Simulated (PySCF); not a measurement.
An EPR property job and its printed output. Input:

```
{"job": {"kind": "epr", "basis": "pcH-1"}, "charge": 0, "multiplicity": 2}
C     -0.537805    -0.043403     0.038085
As     1.287625    -0.111982     0.782499
H     -0.765552     0.946378    -0.355093
H     -0.657831    -0.764930    -0.768722
H     -1.262970    -0.277498     0.815046
H      1.939656     0.253426    -0.533389
```

Theory: UKS B3LYP, def2-TZVP with uncontracted s and p shells and three added tight s functions on As, pcH-1 on C H, non-relativistic, mean-field spin-orbit, GIAO (PySCF). Geometry: GFN2-xTB; no solvent, vibrations or thermal averaging. Scalar relativity, which matters for contact couplings of copper and heavier atoms, is left out. The geometry wasn't refined by DFT: couplings that depend on bond lengths, twists or pyramidal angles can differ widely from those at the functional's own minimum, by a factor of two or more for some ions and for spin on atoms past the first row.

Output of the driver script. The program numbers atoms from 0.

```
UKS, coarse grid
  cycle   1  E = -2276.37010206  |g| = 1.36e+00
  cycle   2  E = -2276.34785069  |g| = 6.58e-01
  cycle   3  E = -2276.38592411  |g| = 3.67e-01
  cycle   4  E = -2276.42251984  |g| = 5.82e-02
  cycle   5  E = -2276.42426400  |g| = 1.17e-02
  cycle   6  E = -2276.42431252  |g| = 2.16e-03
  cycle   7  E = -2276.42431608  |g| = 5.37e-04
UKS, final grid
  cycle   1  E = -2276.42432075  |g| = 2.33e-04
  cycle   2  E = -2276.42432075  |g| = 2.72e-04
  cycle   3  E = -2276.42432079  |g| = 4.90e-05
  cycle   4  E = -2276.42432079  |g| = 1.75e-05
E = -2276.42432079 Eh   <S^2> = 0.7533 (exact 0.7500)
g shifts (ppm)      1          2          3
  rmc          -177       -177       -177
  gc            -25         46         38
  oz_so         496      26134      75654
  total         294      26003      75515
hyperfine (MHz)  atom isotope    a_iso     a_fc   dipolar eigenvalues
    0   13C     -13.55     -14.33     -1.95     -1.68      3.63
    1  75As      -2.11      21.44   -286.98   -272.52    559.50
    2    1H      54.79      54.74     -3.72     -1.87      5.59
    3    1H      55.41      55.36     -3.76     -1.84      5.60
    4    1H       0.36       0.12     -2.96     -1.82      4.78
    5    1H     -35.80     -36.48    -14.39      4.13     10.26
```

|g| in the SCF lines is the orbital gradient. In the g block, columns 1 to 3 are the principal axes in rising order; rmc is the relativistic mass correction, gc the gauge correction and oz_so the orbital-Zeeman/spin–orbit term. a_fc is the Fermi-contact part of a_iso, the rest being spin–orbit.

(1) What does the output say about convergence, stability and spin contamination?

(2) What are the principal g values and g_iso?

(3) Which couplings shape the isotropic spectrum at natural abundance (0.05 mT or more)? Keep the log's numbering.

(4) How large is the spin–orbit part of a_iso for atom 5 (1H)?

Answers

(1) The SCF converged after 11 cycles in all, 7 of them on the coarse grid; no stability test was run. The unrestricted determinant has ⟨S²⟩ = 0.7533 (exact 0.7500), so spin contamination is small.

(2) Adding the total shifts to 2.002319 gives 2.00261, 2.02832, 2.07783; their mean shift is 33937 ppm, so g_iso = 2.03626.

(3) atoms 2, 3, 4 (1H, I = 1/2): mean 36.9 MHz = 1.29 mT in magnitude, a 1:3:3:1 quartet; atom 5 (1H, I = 1/2): -35.8 MHz = 1.26 mT in magnitude, a 1:1 doublet; atom 1 (75As, I = 3/2): -2.1 MHz = 0.07 mT in magnitude, a 1:1:1:1 quartet. Together 32 lines to first order. Class means assume fast exchange of nuclei equivalent by connectivity; if that motion is slow, each nucleus keeps its own coupling. The three 1H nuclei of mean +36.9 MHz run from 0.4 to 55.4 MHz in the frozen geometry.

(4) a_iso − a_fc = -35.80 − (-36.48) = +0.68 MHz.

The species is `C[AsH]` [radical]. The run used 151 basis functions and 11 iterations of the response equations.
Labels such as C1 count atoms from 1, the log's own numbers from 0.

The PySCF run behind this (6 atoms in its input) took 31 s of wall time on one thread of Arm Neoverse V1, with a peak memory of 0.6 GiB. The host was shared, so the time is rough.
